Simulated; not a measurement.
Consider the formal exchange of groups at the Si–N bond: `C[SiH](S)N[SiH3]` + `CSCS` → `CSC([SiH3])S` + `C[SiH](N)S`.

Computed with an electronic-structure code on PBE0-D4/def2-TZVP structures; ΔE is electronic, products minus reactants. CCSD(T)/CBS adds triple-zeta CCSD(T) − MP2 to the extrapolated MP2 energy (def2 sets, frozen cores). Functionals use def2-TZVPP. One conformer a species, not always the lowest.

`C[SiH](S)N[SiH3]`:

Cartesian coordinates in Å:
```
C 0.683 -0.836 -1.342
Si -0.961 -0.271 -0.681
S -2.211 -1.905 -0.080
N -0.664 0.816 0.621
Si 0.844 1.353 1.272
H 0.529 -1.516 -2.181
H 1.258 -1.367 -0.579
H 1.280 0.011 -1.693
H -1.786 0.352 -1.750
H -1.364 -2.348 0.865
H -1.482 1.139 1.117
H 1.690 1.995 0.231
H 1.640 0.238 1.857
H 0.545 2.338 2.342
```

`CSCS`:

Cartesian coordinates in Å:
```
C -1.296 0.406 0.805
S -0.920 -0.120 -0.869
C 0.860 0.114 -0.882
S 1.826 -0.902 0.266
H -1.106 1.472 0.937
H -2.356 0.211 0.968
H -0.710 -0.171 1.522
H 1.180 -0.068 -1.908
H 1.112 1.146 -0.631
H 1.411 -2.088 -0.207
```

`CSC([SiH3])S`:

```xyz
13

C     1.115   -0.967    1.581
S    -0.449   -0.083    1.506
C    -0.838   -0.244   -0.259
Si    0.215    0.887   -1.342
S    -2.584    0.113   -0.551
H     0.990   -2.009    1.280
H     1.885   -0.493    0.972
H     1.431   -0.942    2.625
H    -0.723   -1.292   -0.553
H     0.002    0.567   -2.777
H     1.662    0.735   -1.029
H    -0.203    2.283   -1.062
H    -2.502    1.446   -0.392
```

`C[SiH](N)S`:

Z-matrix (Å, degrees):
```
C
Si 1 1.860
H 1 1.092 2 110.3
H 1 1.094 2 111.0 3 119.5
H 1 1.092 2 110.7 3 -119.8
N 2 1.709 1 107.8 3 178.2
S 2 2.146 1 113.8 3 61.9
H 2 1.493 1 109.0 3 -55.1
H 6 1.006 2 121.8 1 -176.0
H 6 1.006 2 121.3 1 30.1
H 7 1.343 2 94.1 1 -95.6
```

```csv
species,r2SCAN-D4 energy (Eh)
`C[SiH](S)N[SiH3]`,-1075.48391
`CSCS`,-876.15445
`CSC([SiH3])S`,-1166.82563
`C[SiH](N)S`,-784.78680
```

(1) Work out ΔE.

Largest T1 diagnostic among the species: 0.011.

Results:

(1) ΔE = (-1166.82563) + (-784.78680) − (-1075.48391) − (-876.15445) = 0.02593 Eh = +0.71 eV. CCSD(T)/CBS gives +0.69 eV.

From PBE to PBE0 (25 % exact exchange), in def2-TZVPP and without D4, ΔE moves by +0.04 eV. In def2-TZVPP, CCSD(T) changes the Hartree–Fock value by −0.16 eV (the triples alone add −0.03 eV) and MP2 changes it by −0.17 eV.

Wall-clock times of runs on species here (10 to 14 atoms): PBE0-D4/def2-TZVPP single point (4 runs), 2.1 to 5.5 s each on 2 to 4 threads, plus one NVIDIA H100 GPU for one of the runs; r2SCAN-D4/def2-TZVPP single point (4 runs), 3.5 to 9 s each on 2 to 4 threads, plus one NVIDIA H100 GPU for one of the runs; PBE0-D4/def2-TZVP relaxation (4 runs), 23 to 82 s each on 2 to 4 threads, plus one NVIDIA H100 GPU for one of the runs; CCSD(T)/def2-TZVPP single point (4 runs), 5.5 s to 5.5 min each on 2 to 4 threads, plus one NVIDIA H100 GPU for one of the runs; PBE0-D4/def2-TZVP vibrational analysis, 3.7 min on 2 threads. They ran on various AMD EPYC and Arm Neoverse processors. The hosts and some GPUs were shared with other jobs. The program was a development build.
